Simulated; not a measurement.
Start from `Cl[SiH]1CN1` and change one atom or group to get `O[Si]1(Cl)CN1`.

PBE0-D4/def2-TZVP geometries, multiplicity 1. Each molecule was computed in one conformer, which needn't be the lowest.

```json
{"property": "LUMO energy (B3LYP/def2-TZVPP) / eV", "`Cl[SiH]1CN1`": "-0.14"}
{"property": "HOMO–LUMO gap (PBE0/def2-TZVPP) / eV", "`Cl[SiH]1CN1`": "7.16"}
{"property": "HOMO–LUMO gap (B3LYP/def2-TZVPP) / eV", "`Cl[SiH]1CN1`": "6.69"}
{"property": "size of the dipole moment (ωB97M-V/def2-TZVPP) / D", "`Cl[SiH]1CN1`": "0.45"}
{"property": "LUMO energy (PBE/def2-TZVPP) / eV", "`Cl[SiH]1CN1`": "-0.76"}
{"property": "size of the dipole moment (B3LYP/def2-TZVPP) / D", "`Cl[SiH]1CN1`": "0.48"}
```

Problem. Give the same properties after the change, and the shifts. (Best estimate.)

Solution. The program gave:
```json
{"property": "LUMO energy (B3LYP/def2-TZVPP) / eV", "`O[Si]1(Cl)CN1`": "-0.07", "shift": "0.07"}
{"property": "HOMO–LUMO gap (PBE0/def2-TZVPP) / eV", "`O[Si]1(Cl)CN1`": "7.34", "shift": "0.18"}
{"property": "HOMO–LUMO gap (B3LYP/def2-TZVPP) / eV", "`O[Si]1(Cl)CN1`": "6.78", "shift": "0.09"}
{"property": "size of the dipole moment (ωB97M-V/def2-TZVPP) / D", "`O[Si]1(Cl)CN1`": "0.88", "shift": "0.43"}
{"property": "LUMO energy (PBE/def2-TZVPP) / eV", "`O[Si]1(Cl)CN1`": "-0.71", "shift": "0.05"}
{"property": "size of the dipole moment (B3LYP/def2-TZVPP) / D", "`O[Si]1(Cl)CN1`": "0.83", "shift": "0.35"}
```

Dipoles are sizes alone; their direction can turn.

B3LYP here is the variant with VWN-RPA as its local correlation; programs differ in this.

Positive LUMOs are unbound, so they and the gaps depend on the basis.

Wall times of runs on species here (8 to 9 atoms): PBE0-D4/def2-TZVPP single point (2 runs), 2.2 to 3.6 s each on 2 to 4 threads; B97M-V/def2-TZVPP single point, 8 s on 2 threads; wB97M-V/def2-TZVPP single point (2 runs), 8 to 13 s each on 2 to 4 threads; PBE0-D4/def2-TZVP relaxation (2 runs), 26 to 37 s each on 2 to 4 threads; PBE0-D4/def2-TZVP vibrational analysis, 2.3 min on 2 threads. They ran on Arm Neoverse V2 or Intel Xeon Platinum 8259CL. The hosts were shared with other jobs. The program was a development build.
